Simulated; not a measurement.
Initial-state core-level shifts of neutral californium when its valence configuration changes from [Rn] 5f10 7s2. All-electron calculation, scalar-relativistic Kohn-Sham, BLYP, spin-polarised, spherical densities, point nucleus; open shells are filled with parallel spins first (spin-orbit coupling, left out, can overturn this in heavy ions). Program: a radial shooting solver on a logarithmic mesh with Libxc functionals. Shifts are changes of the shell-averaged eigenvalues in eV (positive: less bound).

valence	3s	3p	4f	5s
5f9 7s2 7p1	-8.078	-8.078	-8.068	-7.987
5f10 7s1 7p1	-1.612	-1.612	-1.614	-1.618
5f9.5 7s2 7p0.5	-3.934	-3.935	-3.934	-3.904
5f10 6d1 7s1	+0.322	+0.322	+0.324	+0.336
5f9 6d1 7s2	-5.379	-5.381	-5.370	-5.276
5f10 7p2	-3.160	-3.160	-3.166	-3.175
5f10.5 7s1.5	+2.623	+2.624	+2.628	+2.615
5f8 6d2 7s2	-10.992	-10.995	-10.947	-10.688

Run times: 9 timed runs behind this needed 0.43 to 0.84 s of wall time each (median 0.44 s), on one thread (processor not recorded).
